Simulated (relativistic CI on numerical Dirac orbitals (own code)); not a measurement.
## What each ingredient does to the levels of Mc⁵⁶⁺

Base calculation: Dirac-Coulomb-Breit CI, orbitals from a KLI potential per configuration, QED by a radiative potential, unscaled Slater integrals.

Configurations in the expansion (outside the closed core [Ar] 3d10): 4s²4p⁶4d¹⁰4f¹³, 4s²4p⁶4d⁹4f¹⁴, 4s²4p⁶4d¹⁰4f¹²5s, 4s²4p⁶4d¹⁰4f¹¹5s², 4s²4p⁵4d¹⁰4f¹⁴, 4s²4p⁶4d¹⁰4f¹²5p, 4s²4p⁶4d¹⁰4f¹¹5s5p, 4s²4p⁶4d⁹4f¹³5s, 4s²4p⁶4d⁹4f¹²5s², 4s²4p⁶4d¹⁰4f¹²5d, 4s²4p⁶4d⁸4f¹⁴5s, 4s²4p⁶4d¹⁰4f¹¹5s5d, 4s²4p⁶4d¹⁰4f¹¹5p², 4s4p⁶4d¹⁰4f¹⁴, 4s²4p⁶4d⁹4f¹²5s5p, 4s²4p⁶4d⁹4f¹³5p, 4s²4p⁶4d¹⁰4f¹²5f, 4s²4p⁶4d⁸4f¹⁴5p, 4s²4p⁶4d¹⁰4f¹¹5p5d, 4s²4p⁶4d⁸4f¹³5s², 4s²4p⁶4d¹⁰4f¹²6s, 4s²4p⁶4d¹⁰4f¹²5g, 4s²4p⁶4d⁹4f¹²5p², 4s²4p⁵4d¹⁰4f¹²5s², 4s²4p⁶4d⁸4f¹⁴5d, 4s²4p⁶4d⁹4f¹³5d, 4s²4p⁶4d¹⁰4f¹¹5d², 4s²4p⁶4d¹⁰4f¹²6p, 4s²4p⁵4d⁹4f¹⁴5s, 4s²4p⁵4d¹⁰4f¹³5s, 4s²4p⁶4d¹⁰4f¹²6d, 4s²4p⁶4d⁹4f¹³6s, 4s²4p⁶4d¹⁰4f¹²7s, 4p⁶4d¹⁰4f¹⁴5s. Levels of other configurations are missing.

The lowest level and the first level of each name with at least 55 % of one term (blank where a level has no safe partner in the second run):

| Level | Base (eV) | Shift (eV) |
| --- | --- | --- |
| 4s²4p⁶4d¹⁰4f¹³ ²F°7/2 | 0.000 | 0.000 |
| 4s²4p⁶4d¹⁰4f¹³ ²F°5/2 | 44.254 | +1.055 |
| 4s²4p⁶4d¹⁰4f¹²5s ⁴H13/2 | 453.162 | -2.386 |
| 4s²4p⁶4d¹⁰4f¹²5s ²H11/2 | 455.571 | -2.479 |
| 4s²4p⁶4d¹⁰4f¹²5s ⁴F9/2 | 455.704 | -2.837 |
| 4s²4p⁶4d¹⁰4f¹²5s ⁴H11/2 | 497.354 | -1.419 |
| 4s²4p⁶4d¹⁰4f¹²5s ⁴H9/2 | 497.410 | -1.531 |
| 4s²4p⁶4d¹⁰4f¹²5s ⁴F7/2 | 499.754 | -1.757 |
| 4s²4p⁶4d¹⁰4f¹²5s ⁴F5/2 | 501.392 | -1.923 |
| 4s²4p⁶4d¹⁰4f¹²5s ²I13/2 | 510.151 | -0.974 |
| 4s²4p⁶4d¹⁰4f¹²5s ²I11/2 | 510.382 | -1.092 |
| 4s²4p⁶4d¹⁰4f¹²5s ⁴P3/2 | 513.702 | -2.398 |
| 4s²4p⁶4d¹⁰4f¹²5s ²P1/2 | 515.349 | -2.438 |
| 4s²4p⁶4d¹⁰4f¹²5s ⁴H7/2 | 542.431 | -0.468 |
| 4s²4p⁶4d⁹4f¹⁴ ²D5/2 | 553.803 | +2.372 |
| 4s²4p⁶4d¹⁰4f¹²5p ²P°1/2 | 599.826 | -5.995 |
| 4s²4p⁶4d¹⁰4f¹²5p ²K°13/2 | 630.476 | -3.159 |
| 4s²4p⁶4d¹⁰4f¹²5p ²H°11/2 | 631.550 | -3.414 |
| 4s²4p⁶4d⁹4f¹⁴ ²D3/2 | 701.921 | +4.521 |
| 4s²4p⁶4d¹⁰4f¹²5p ⁴I°15/2 | 921.155 | -1.060 |
| 4s²4p⁶4d¹⁰4f¹¹5s² ⁴I°15/2 | 921.685 | -5.056 |
| 4s²4p⁶4d¹⁰4f¹²5p ⁴H°13/2 | 925.404 | -1.162 |

At this charge energies of transitions that change n are usually good to better than 1 %, and those within a shell (Δn = 0) to a few per cent.

(1) One thing was changed in a second run, which moved the levels as shown. Which?
A. configuration mixing switched off
B. Breit term removed
C. valence Slater integrals scaled by 0.9
D. QED terms removed
E. non-relativistic limit

Results:

(1) B. Breit term removed. The Breit term mainly narrows fine-structure intervals, so removing it widens them.

LS names give the leading component of a level, which can be under half, so a name can repeat, a term be missing and a line seem to break the LS rules.

Cost: of two timed runs behind this, the shorter took 9.6 s of wall time and the longer 11 s, on one thread (processor not recorded).
